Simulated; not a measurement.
A set of 12 reactions (isomerisation), with CCSD(T)/CBS values in kJ/mol:

```csv
reaction,ΔE
`N#CCOCF` → `N/C=C1\OC1F`,125.1
`O=C=C([SiH3])[SiH3]` → `C[SiH]1[SiH2]C1=O`,177.3
`FCC1=CC1` → `CC#CCF`,-88.4
`B[SiH](C)Cl` → `BC([SiH3])Cl`,133.9
`BC(F)CN=C` → `NCB/C=C/F`,-83.5
`BC(F)CN=C` → `N=CBCCF`,-74.9
`C=C(C)CC(C)(C)C` → `C[C@H]1CC[C@H](C)CC1`,-82.3
`O=C=C([SiH3])[SiH3]` → `O[SiH]1C=C1[SiH3]`,-16.3
`C=CS[SiH3]` → `C1CS[SiH2]1`,-58.2
`[NH2][SnH]([OH])[SiH2]F` → `N[SiH](F)[O][SnH3]`,-192.2
`C#C[Se][SiH3]` → `C=C1[SiH2][Se]1`,-72.1
`N=CB[SiH3]` → `[SiH3]C1BN1`,-78.3
```

Computed with an electronic-structure code on PBE0-D4/def2-TZVP structures; ΔE is electronic, products minus reactants. CBS: MP2 limit from def2 TZ/QZ plus the TZ coupled-cluster correction, frozen cores. Double bonds are as drawn, so ΔE can hold a change between cis and trans. Functionals use def2-TZVPP. Elements past krypton have def2 core potentials. For Se, Sn outer-core shells are correlated without core-valence functions, which leaves a few kJ/mol of doubt a bond. Scalar relativity is left out up to krypton. Each species was taken in one conformer, which may not be the lowest. Close contacts that the SMILES don't draw, and that count in the energies: H···Si 1.61 Å in `C[SiH]1[SiH2]C1=O`.

Q: Give the mean, mean absolute and largest difference (level minus CCSD(T)/CBS, kJ/mol) for: r2SCAN-D4, PBE0-D4, ωB97X-V, B2PLYP, PBE0, HF/def2-TZVPP, MP2/def2-TZVPP, SCS-MP2/def2-TZVPP, CCSD/def2-TZVPP, MP2/def2-QZVPP, SCS-MP2/def2-QZVPP, HF/CBS(def2), MP2/CBS(def2), CCSD/CBS(def2). (Best estimate.)

A: Computed: 
```csv
level,mean,mean absolute,largest
r2SCAN-D4,-4.0,10.0,-33.8
PBE0-D4,-6.8,13.9,-38.1
ωB97X-V,-0.1,8.2,15.4
B2PLYP,3.5,5.6,21.4
PBE0,-6.6,13.7,-37.4
HF/def2-TZVPP,15.6,23.8,69.8
MP2/def2-TZVPP,1.1,7.7,28.1
SCS-MP2/def2-TZVPP,6.1,9.3,32.5
CCSD/def2-TZVPP,3.2,6.2,14.9
MP2/def2-QZVPP,-0.5,6.3,25.6
SCS-MP2/def2-QZVPP,4.5,7.6,30.6
HF/CBS(def2),15.1,23.5,70.0
MP2/CBS(def2),-1.4,5.7,23.6
CCSD/CBS(def2),0.7,3.1,6.5
```

The largest T1 diagnostic in the set is 0.019, for `C[SiH]1[SiH2]C1=O` (customary mark 0.02).

CCSD(T)/CBS is a level of theory with its own doubt, and the functionals carry their triple-zeta basis error, so these figures describe this set and don't rank the functionals.

Wall times of runs on species here (8 to 24 atoms): PBE0-D4/def2-TZVPP single point (22 runs), 2 to 7.5 s each on 2 to 4 threads, plus one NVIDIA H100 GPU for 2 of the runs; wB97X-V/def2-TZVPP single point (22 runs), 4.9 to 19 s each on 2 to 4 threads, plus one NVIDIA H100 GPU for 2 of the runs; PBE0-D4/def2-TZVP relaxation (22 runs), 13 s to 2.4 min each on 2 to 4 threads, plus one NVIDIA H100 GPU for 4 of the runs; PBE0-D4/def2-TZVP vibrational analysis (11 runs), 2.3 to 5.5 min each on 2 to 4 threads. They ran on various AMD EPYC, Arm Neoverse and Intel Xeon processors (where recorded). Some hosts and some GPUs were shared, and the program was a development build.
